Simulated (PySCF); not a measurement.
**Telling isomers of C$_{5}$H$_{5}$B apart by NMR**

PySCF calculation with geometry from PBE0-D3(BJ)/def2-SVP, B3LYP/pcJ-1 coupling constants (spin–dipole term left out of most H,H and C,H couplings) and GIAO PBE0/pcSseg-1 shieldings; rapidly exchanging positions averaged, no solvent model, no relativistic terms, single conformer.

References, each an isolated molecule treated in the same way: 1H and 13C against TMS. Multiplet labels drop J under 1 Hz and among equivalent protons, and merge close values. Unscaled 3J(H,H) run several per cent high. Couplings to H on boron are left out. Carbons bonded to boron are broad in practice. Shifts are as computed. Against solution values, carbons near 30 ppm lie about +2 ppm off and those near 130 ppm about +5 ppm. Of 1211 compounds with measured shifts, 218 miss one by over three times the rms of a fit or turn the order of signals round; such compounds aren't used in these exercises.

(1) Tabulate the signals of `C#CBC#CC`, `BC#CC#CC` and their relative energies.

(2) What is the quickest way to tell C#CBC#CC from BC#CC#CC?

Answers

(1) 
```json
{"SMILES": "C#CBC#CC", "carbon types": "3×C 1×CH 1×CH3", "δC": "143.4, 127.0, 100.1, 98.4, 7.7", "δH": "5.72 (br, 1H), 4.48 (s, 1H), 2.29 (s, 3H)", "E rel. (kcal/mol)": "0.0"}
{"SMILES": "BC#CC#CC", "carbon types": "4×C 1×CH3", "δC": "147.4, 115.8, 91.2, 70.2, 7.1", "δH": "6.64 (br, 2H), 2.33 (s, 3H)", "E rel. (kcal/mol)": "7.0"}
```

Energies are electronic energies at PBE0/pcSseg-1 on these geometries, without zero-point or thermal terms, each for the one conformer computed, which needn't be the lowest.

(2) Both give the same number of carbon signals, but DEPT or the intensities differ. The first has a terminal alkyne carbon (CH) at 127.0 ppm, the second an alkyne carbon (C) at 70.2 ppm. Their most deshielded carbons lie at 143.4 and 147.4 ppm. In the proton spectra the most deshielded non-exchanging signals are 5.72 (br, 1H) and 6.64 (br, 2H).

Wall times with 11 atoms in the input: PBE0/pcSseg-1 NMR shielding (2 runs), 9.4 to 14 s each; B3LYP/pcJ-1 indirect spin-spin coupling (2 runs), 25 to 27 s each. They ran on one thread of Arm Neoverse V2 (where recorded). This isn't a like-for-like benchmark. Some hosts were shared with other jobs, which can slow a run.
